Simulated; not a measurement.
Computed with an electronic-structure code on PBE0-D4/def2-TZVP structures; ΔE is electronic, products minus reactants. CCSD(T)/CBS is the MP2 limit (def2-TZVPP, def2-QZVPP) plus CCSD(T) − MP2 in def2-TZVPP, frozen cores. Functionals use def2-TZVPP. B3LYP here is the variant with VWN-RPA as its local correlation; programs differ in this. One conformer a species, not always the lowest.

Reaction (redistribution): `N[SiH](O)BO` + `CN[SiH2]N` → `N[SiH2]N[SiH](N)O` + `CBO`

`N[SiH](O)BO`:

Cartesian coordinates in Å:
```
N -1.438 1.157 -0.032
Si -0.191 0.288 0.766
O -0.618 -1.144 1.487
B 1.257 -0.069 -0.611
O 1.238 -1.287 -1.211
H -2.135 1.661 0.492
H -1.803 0.856 -0.921
H 0.218 1.153 1.902
H -0.571 -1.921 0.926
H 2.111 0.718 -0.934
H 1.934 -1.412 -1.863
```

`CN[SiH2]N`:

Cartesian coordinates in Å:
```
C -0.052 -0.081 -1.930
N -0.149 0.469 -0.599
Si 0.435 -0.273 0.827
N -0.487 0.304 2.147
H -0.948 0.141 -2.519
H 0.034 -1.168 -1.868
H 0.819 0.284 -2.492
H -0.307 1.465 -0.576
H 1.842 0.027 1.232
H 0.359 -1.733 0.518
H -0.066 0.408 3.055
H -1.481 0.158 2.205
```

`N[SiH2]N[SiH](N)O`:

Cartesian coordinates in Å:
```
N -2.117 0.146 0.568
Si -1.472 -0.342 -0.970
N 0.207 0.001 -0.974
Si 1.373 -0.381 0.249
N 2.511 0.894 0.266
O 0.503 -0.671 1.605
H -2.211 1.133 0.760
H -2.928 -0.350 0.907
H -2.051 0.361 -2.149
H -1.826 -1.785 -1.047
H 0.579 0.408 -1.820
H 2.188 -1.592 -0.013
H 2.228 1.844 0.448
H 3.441 0.719 0.612
H -0.425 -0.385 1.557
```

`CBO`:

```xyz
8

C     0.662    0.491   -0.578
B    -0.187   -0.370    0.406
O    -1.538   -0.246    0.405
H     0.060    1.146   -1.210
H     1.268   -0.158   -1.220
H     1.382    1.101   -0.022
H     0.324   -1.148    1.174
H    -1.969   -0.817    1.045
```

```
             level  ΔE (eV)
            PBE-D4    -2.14
          B3LYP-D4    -2.24
   CCSD/def2-TZVPP    -2.26
SCS-MP2/def2-QZVPP    -2.28
```

Problem. What does CCSD(T)/CBS give? (Estimate.)

Solution. The program gave: -2.28 eV. The listed levels differ from it by 0.14, 0.04, 0.02, 0.00 eV.

Largest T1 diagnostic among the species: 0.013.

In def2-TZVPP, CCSD(T) changes the Hartree–Fock value by −0.05 eV (the triples alone add −0.01 eV) and MP2 changes it by −0.15 eV. The D4 term adds −0.08 eV with B3LYP and −0.04 eV with PBE0; it sums over pairs of atoms, weighted by their polarisabilities, and B3LYP, whose exchange is more repulsive, gets the larger term. From PBE to PBE0 (25 % exact exchange), in def2-TZVPP and without D4, ΔE moves by −0.08 eV.

CCSD(T)/CBS has its own doubt, a few kJ/mol and more with outer-core shells, so smaller differences from it don't rank the levels.

Wall-clock times of runs on species here (8 to 15 atoms): PBE-D4/def2-TZVPP single point (4 runs), 1.3 to 3.6 s each on 2 to 4 threads, plus one NVIDIA H100 GPU for one of the runs; B3LYP-D4/def2-TZVPP single point (4 runs), 1.6 to 6 s each on 2 to 4 threads, plus one NVIDIA H100 GPU for one of the runs; PBE0-D4/def2-TZVP relaxation (4 runs), 9.5 to 98 s each on 2 to 4 threads, plus one NVIDIA H100 GPU for one of the runs; PBE0-D4/def2-TZVP vibrational analysis (2 runs), 39 to 99 s each on 2 to 4 threads. They ran on various AMD EPYC and Arm Neoverse processors (where recorded). Some hosts and some GPUs were shared, so the times are rough. The program was a development build.
